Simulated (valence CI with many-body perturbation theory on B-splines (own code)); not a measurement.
## Energy levels of At⁵²⁺

Level of theory: configuration interaction combined with many-body perturbation theory (CI+MBPT): five valence electrons over a frozen Dirac-Fock core [Ar] 3d10, a basis of 11 s, 11 p, 10 d, 8 f, 5 g, 2 h functions for each j, with the one-electron correlation potential Σ1 (screened to all orders), the two-electron term Σ2, the three-electron term Σ3, Breit, model QED; selected single and double excitations, second order for the rest, scaled by the run's own slope (own B-spline code, finite nucleus).

No measured spectrum was set against this ion. As an estimate, large intervals hold to a few tenths of a per cent, small ones and those within an open d or f shell to about a per cent. Among the levels kept, up to 2100 cm⁻¹ of a level comes from second order outside the variational space, and about a tenth of that is noise between levels of different J, which matters for small intervals.

Levels 136 to 167 of 167, with energies above the lowest level, (4s^2 4p1/2^2 4p3/2) J=3/2. "Leading %" is the weight of the configuration and term that name the level; weights of strongly mixed levels are sums over their largest components and can fall short, so below about 35 % the name and the second component can differ from the true leading terms, or belong to a minority configuration. In the jj column 3d3/2^4 stands for four electrons in 3d with j = 3/2. Lifetimes count E1, E2, E3, M1 and M2 decay at the calculated energies, and are blank where another channel may lead or the interval is too uncertain; long ones can be off by a factor of two.

| No. | Configuration | Term | J | E (eV) | Leading % | Lifetime | Leading jj |
| --- | --- | --- | --- | --- | --- | --- | --- |
| 136 | 4s4p³4d | ⁴D° | 7/2 | 780.59 | 39 | 407 fs | 4s 4p1/2 4p3/2^2 4d5/2 (97 %) |
| 137 | 4s4p³4f | ⁴F | 5/2 | 780.63 | 26 | 1.35 ps | 4s 4p1/2^2 4p3/2 4f5/2 (89 %) |
| 138 | 4s4p³4d | ⁴D° | 5/2 | 781.15 | 34 | 489 fs | 4s 4p1/2 4p3/2^2 4d5/2 (92 %) |
| 139 | 4s4p³4d | ²F° | 5/2 | 782.93 | 45 | 816 fs | 4s 4p1/2 4p3/2^2 4d5/2 (92 %) |
| 140 | 4s4p³4f | ⁴D | 3/2 | 783.13 | 31 | 1.46 ps | 4s 4p1/2^2 4p3/2 4f5/2 (86 %) |
| 141 | 4s4p³4f | ⁴D | 1/2 | 783.60 | 55 | 1.60 ps | 4s 4p1/2^2 4p3/2 4f5/2 (97 %) |
| 142 | 4s4p³4f | ⁴F | 9/2 | 785.85 | 25 | 1.38 ps | 4s 4p1/2^2 4p3/2 4f5/2 (46 %) |
| 143 | 4s4p³4d | ²P° | 3/2 | 786.36 | 41 | 589 fs | 4s 4p1/2 4p3/2^2 4d5/2 (92 %) |
| 144 | 4s4p³4d | ²F° | 7/2 | 789.03 | 47 | 412 fs | 4s 4p1/2 4p3/2^2 4d5/2 (87 %) |
| 145 | 4s4p³4d | ²D° | 5/2 | 789.22 | 48 | 414 fs | 4s 4p1/2 4p3/2^2 4d5/2 (91 %) |
| 146 | 4s4p³4f | ⁴G | 11/2 | 791.77 | 49 | 2.80 ps | 4s 4p1/2^2 4p3/2 4f7/2 (97 %) |
| 147 | 4s4p³4f | ²F | 7/2 | 793.05 | 28 | 2.74 ps | 4s 4p1/2^2 4p3/2 4f7/2 (83 %) |
| 148 | 4s4p³4f | ⁴F | 9/2 | 794.08 | 21 | 1.90 ps | 4s 4p1/2^2 4d5/2^2 (36 %) |
| 149 | 4s4p³4d | ²D° | 3/2 | 794.23 | 44 | 325 fs | 4s 4p1/2 4p3/2^2 4d5/2 (89 %) |
| 150 | 4s4p³4f | ²F | 5/2 | 794.26 | 27 | 843 fs | 4s 4p1/2^2 4p3/2 4f5/2 (54 %) |
| 151 | 4s4p³4d | ²S° | 1/2 | 794.33 | 43 | 374 fs | 4s 4p1/2 4p3/2^2 4d5/2 (90 %) |
| 152 | 4s4p³4f | ²F | 5/2 | 800.44 | 31 | 1.24 ps | 4s 4p1/2^2 4p3/2 4f7/2 (54 %) |
| 153 | 4s4p³4d | ²F° | 5/2 | 800.91 | 35 | 294 fs | 4s 4p1/2 4p3/2^2 4d5/2 (89 %) |
| 154 | 4s4p³4f | ⁴F | 3/2 | 801.33 | 33 | 674 fs | 4s 4p1/2^2 4p3/2 4f5/2 (82 %) |
| 155 | 4s4p³4f | ⁴H | 7/2 | 802.99 | 15 | 691 fs | 4s 4p1/2^2 4p3/2 4f5/2 (62 %) |
| 156 | 4s4p³4d | ²P° | 3/2 | 803.14 | 33 | 289 fs | 4s 4p1/2 4p3/2^2 4d5/2 (86 %) |
| 157 | 4s4p³4f | ²D | 3/2 | 805.44 | 34 | 2.19 ps | 4s 4p1/2^2 4p3/2 4f7/2 (75 %) |
| 158 | 4s²4p4d² | ⁴F° | 3/2 | 808.90 | 26 | 134 fs | 4s^2 4p3/2 4d3/2^2 (83 %) |
| 159 | 4s4p³4f | ²F | 7/2 | 809.15 | 22 | 941 fs | 4s 4p1/2^2 4p3/2 4f7/2 (59 %) |
| 160 | 4s²4p4d² | ²G° | 7/2 | 809.92 | 31 | 164 fs | 4s^2 4p3/2 4d3/2^2 (90 %) |
| 161 | 4s²4p4d² | ⁴F° | 5/2 | 809.96 | 32 | 148 fs | 4s^2 4p3/2 4d3/2^2 (86 %) |
| 162 | 4s²4p4d² | ⁴D° | 1/2 | 809.98 | 64 | 145 fs | 4s^2 4p3/2 4d3/2^2 (87 %) |
| 163 | 4s4p³4f | ²G | 9/2 | 811.16 | 34 | 817 fs | 4s 4p1/2^2 4p3/2 4f7/2 (79 %) |
| 164 | 4s4p³4f | ²D | 5/2 | 811.91 | 13 | 843 fs | 4s 4p1/2^2 4d5/2^2 (48 %) |
| 165 | 4s4p²4d² | ²G | 9/2 | 818.46 | 8 | 777 fs | 4s 4p1/2^2 4d5/2^2 (48 %) |
| 166 | 4s²4p4d² | ²P° | 3/2 | 819.81 | 30 | 157 fs | 4s^2 4p3/2 4d3/2^2 (87 %) |
| 167 | 4s4p³4f | ²D | 5/2 | 823.31 | 13 | 790 fs | 4s 4p1/2^2 4p3/2 4f7/2 (52 %) |

Where two levels of one J and parity lie close, their mixing, g and order are uncertain.

Run time: the run behind this took 4.1 min on one thread of Intel Xeon 6975P-C (Granite Rapids). The host was shared with other jobs, which can slow a run.
